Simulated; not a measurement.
Neutral roentgenium, configuration [Rn] 5f14 6d9.75 7s1.25 (fractional occupations, a model configuration). Calculated with a radial shooting solver on a logarithmic mesh with Libxc functionals: Dirac Kohn-Sham, PBE, spin-unpolarised, spherical densities, finite nucleus; open shells fill j = l - 1/2 first; Fermi nuclear charge, rms radius 6.05 fm (estimated from 0.836 A^(1/3) + 0.57 fm).

Radial electron density D(r) = 4 pi r^2 rho(r):

| r (bohr) | D(r) (e/bohr) |
|---|---|
| 0.001197 | 83.12 |
| 0.001648 | 110.5 |
| 0.002288 | 141.9 |
| 0.00315 | 171.5 |
| 0.004373 | 193.8 |
| 0.006023 | 200.0 |
| 0.008361 | 188.4 |
| 0.01151 | 170.9 |
| 0.01598 | 171.0 |
| 0.02201 | 199.7 |
| 0.03056 | 224.5 |
| 0.04208 | 204.7 |
| 0.05841 | 187.3 |
| 0.08044 | 221.9 |
| 0.1117 | 205.3 |
| 0.1538 | 157.2 |
| 0.2135 | 177.9 |
| 0.294 | 122.2 |
| 0.4081 | 71.85 |
| 0.562 | 69.89 |
| 0.7802 | 42.02 |
| 1.074 | 22.79 |
| 1.492 | 12.19 |
| 2.054 | 5.674 |
| 2.851 | 1.976 |
| 3.927 | 0.4524 |
| 5.451 | 0.05324 |
| 7.507 | 0.002804 |

D(r) has 5 maxima, at r = 0.00574, 0.0313, 0.0900, 0.213, 0.494 bohr, and minima at 0.0136, 0.0548, 0.156, 0.421 bohr, inside which lie 2.24, 10.54, 30.38, 63.57 electrons.

Time and hardware: the calculation behind this took 0.21 s (wall time) on one thread of Arm Neoverse V2. The host was shared, so the time is rough.
